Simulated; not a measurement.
Start from `C[Si](Cl)(Cl)I` and change one atom or group to get `Cl[Si](Cl)(I)I`.

PBE0-D4/def2-TZVP geometries, multiplicity 1.

Elements past krypton have def2 core potentials.

```
                               property  `C[Si](Cl)(Cl)I`
     LUMO energy (PBE0/def2-TZVPP) / eV             -0.83
HOMO–LUMO gap (ωB97M-V/def2-TZVPP) / eV             11.14
    HOMO energy (B3LYP/def2-TZVPP) / eV             -7.67
  LUMO energy (ωB97M-V/def2-TZVPP) / eV              1.08
     HOMO energy (PBE0/def2-TZVPP) / eV             -7.93
      LUMO energy (PBE/def2-TZVPP) / eV             -1.70
```

(1) Give the same properties after the change, and the shifts. (An estimate is asked.)

Results:

(1) Computed: 
```json
{"property": "LUMO energy (PBE0/def2-TZVPP) / eV", "`Cl[Si](Cl)(I)I`": "-1.96", "shift": "-1.13"}
{"property": "HOMO–LUMO gap (ωB97M-V/def2-TZVPP) / eV", "`Cl[Si](Cl)(I)I`": "9.89", "shift": "-1.25"}
{"property": "HOMO energy (B3LYP/def2-TZVPP) / eV", "`Cl[Si](Cl)(I)I`": "-7.64", "shift": "0.03"}
{"property": "LUMO energy (ωB97M-V/def2-TZVPP) / eV", "`Cl[Si](Cl)(I)I`": "-0.09", "shift": "-1.17"}
{"property": "HOMO energy (PBE0/def2-TZVPP) / eV", "`Cl[Si](Cl)(I)I`": "-7.90", "shift": "0.03"}
{"property": "LUMO energy (PBE/def2-TZVPP) / eV", "`Cl[Si](Cl)(I)I`": "-2.76", "shift": "-1.06"}
```

The zero-point energy changes by -94.6 kJ/mol with -9 modes.

B3LYP here is the variant with VWN-RPA as its local correlation; programs differ in this.

Positive LUMOs are unbound, so they and the gaps depend on the basis.

Wall times of runs on species here (5 to 8 atoms): PBE0-D4/def2-TZVPP single point (2 runs), 3.7 to 4.8 s each; B97M-V/def2-TZVPP single point (2 runs), 5 to 11 s each; wB97M-V/def2-TZVPP single point (2 runs), 7.5 to 16 s each; PBE0-D4/def2-TZVP relaxation (2 runs), 20 to 29 s each; PBE0-D4/def2-TZVP vibrational analysis (2 runs), 96 s to 2.4 min each. They ran on 4 threads of Arm Neoverse V1 or Intel Xeon Platinum 8581C. The hosts were shared, so the times are rough. The program was a development build.
